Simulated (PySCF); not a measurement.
# Electronic absorption of WCl2O2(tmeda)

WCl2O2(tmeda), C6H16Cl2N2O2W (singlet state).
Bonds: W1–Cl2, W1–Cl3, W1–O4, W1–O5, W1–N6, W1–N11, N6–C7, N6–C8, N6–C9, C9–C10, C10–N11, N11–C12, N11–C13. Hydrogens: H14, H15, H16 on C7; H17, H18, H19 on C8; H20, H21 on C9; H22, H23 on C10; H24, H25, H26 on C12; H27, H28, H29 on C13.

Level of theory: TDDFT wB97X-D/def2-SVPD, vertical, gas phase, core orbitals frozen in the response, def2 core potentials past Kr in PySCF 2.14.0, density-fitted response routines. Geometry: PBE0-D3(BJ)/def2-SVP; no solvent, vibrations or thermal averaging. Spin–orbit coupling is left out.

```tsv
state	E (eV)	λ (nm)	f	|μ| (D)	symmetry	main configurations (H = HOMO, L = LUMO)
S1	4.52	274.0	0.0000	0.00	–	H-4→L (62%), H→L (18%), H-5→L (18%)
S2	4.94	250.9	0.0001	0.07	–	H-4→L+1 (46%), H-1→L (17%), H-5→L+1 (15%)
S3	4.96	250.1	0.0001	0.06	–	H-1→L (74%)
S4	5.14	241.3	0.0010	0.23	–	H-3→L (88%)
S5	5.18	239.4	0.029	1.21	B	H-2→L (75%)
S6	5.20	238.4	0.0002	0.11	–	H→L (72%), H-4→L (18%)
S7	5.55	223.3	0.0000	0.00	–	H-5→L (71%), H-4→L (17%)
S8	5.58	222.2	0.0001	0.05	–	H-3→L+1 (73%), H-4→L+2 (14%)
S9	5.70	217.5	0.0090	0.64	B	H-6→L (65%), H→L+1 (12%)
S10	5.70	217.3	0.0002	0.10	–	H-2→L+1 (72%)
```

Triplets (Tamm–Dancoff): T1 4.29 eV, H-4→L (61%), H-5→L (19%), H→L (16%); T2 4.34 eV, H-3→L (64%), H-1→L+1 (16%), H-10→L (9%); T3 4.39 eV, H-1→L (63%), H-3→L+1 (16%); T4 4.63 eV, H-4→L+1 (56%), H-5→L+1 (22%), H→L+1 (13%).

The lowest singlet lies at 4.52 eV (274 nm, ultraviolet) and is dark (f under 0.0005); its leading configuration is HOMO-4→LUMO (62%). The strongest level in the table is S5 at 5.18 eV (239 nm, f = 0.029). S9/S10 lie within about 0.01 eV of each other. Löwdin shares by element: HOMO nitrogen 48%, oxygen 15% (atoms not listed hold the other 37%); LUMO tungsten 59%, oxygen 22%, chlorine 8% or more; for S5 the Löwdin share of tungsten is at most 15% in HOMO-2 and 59% in LUMO (ligand-to-metal charge transfer by this measure). Of the 10 states listed, 1 reaches f = 0.01 and 7 stay under 0.0005. The listed states span 1.18 eV, and the widest gap between neighbours is 0.42 eV (S1 to S2). No computed singlet lies in the visible range (380 to 750 nm); the lowest, at 274 nm, stands 1.26 eV above its violet end (3.26 eV). Symmetry labels in C2 follow from the direction of the transition dipole and are given only for states with f of 0.002 or more. Only the lowest 10 singlets were computed, as vertical energies without vibronic structure.

The TDDFT wB97X-D/def2-SVPD run behind this (29 atoms in its input) took 3.2 min of wall time on 2 threads of Intel Xeon 6975P-C, with a peak memory of 3.9 GiB. The host was shared with other jobs.
